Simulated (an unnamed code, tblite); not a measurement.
Cost and result up the ladder for Fe(1,2-C2B9H11)(CO)3 (C5H11B9FeO3) (29 atoms). Charge 0, multiplicity 1. Geometry: PBE-D4/def2-SVP.

Cartesian coordinates in Å:
```
Fe 1.254 0.566 0.907
C 0.626 -1.255 0.014
B 0.052 1.351 -0.694
B -1.755 -0.824 -1.315
B -0.493 0.242 -1.989
B -0.090 -1.417 -1.539
B -1.958 -0.410 0.410
C 0.897 -0.091 -1.076
B -0.972 -1.823 -0.064
B -0.899 0.972 0.814
B -0.428 -0.747 1.256
B -1.664 0.879 -0.798
H 1.404 -2.014 0.162
H 0.411 2.407 -1.158
H -2.646 -1.261 -2.004
H -0.357 0.583 -3.138
H 0.383 -2.230 -2.292
H -3.014 -0.556 0.978
H 1.851 -0.104 -1.619
H -1.180 -2.984 0.188
H -1.288 1.801 1.604
H -0.426 -1.313 2.323
H -2.500 1.688 -1.125
C 1.738 2.268 0.828
O 2.069 3.375 0.843
C 2.948 -0.005 0.985
O 4.041 -0.384 1.025
C 1.054 0.603 2.664
O 0.943 0.682 3.811
```

The unnamed code on 2 threads of AMD EPYC 7R13 on a shared host and a share (18 GiB) of an NVIDIA H100 80GB HBM3; xTB runs through tblite. Times are rough, summed over both states, and most runs start from the orbitals of an earlier one. PBE0-D4/def2-TZVP serves as the yardstick here, not as an exact answer. The other state is a doublet.

The xTB rows come from tblite. Single mean-field runs in def2-TZVP are fitted with def2-universal-jkfit.

Run but left out: HF/def2-TZVP (charge +1 doublet: ⟨S²⟩ 1.25, where a pure state has 0.75).

Raw xTB energies of ions are shifted by several eV.

| level | functions | wall time | vertical IE (eV) | difference from PBE0-D4/def2-TZVP (eV) |
| --- | --- | --- | --- | --- |
| GFN2-xTB | 88 | - | 11.91 | 2.71 |
| GFN1-xTB | 99 | - | 13.75 | 4.56 |
| PBE-D4/def2-TZVP | 638 | 11 s | 9.17 | -0.02 |
| PBE0-D4/def2-TZVP (with forces) | 638 | 16 s | 9.20 | 0.00 |
| r2SCANh-D4/def2-TZVP | 638 | 16 s | 9.18 | -0.01 |
| r2SCAN-D4/def2-TZVP (with forces) | 638 | 18 s | 9.18 | -0.02 |
| B97M-V/def2-TZVP | 638 | 18 s | 9.19 | -0.01 |
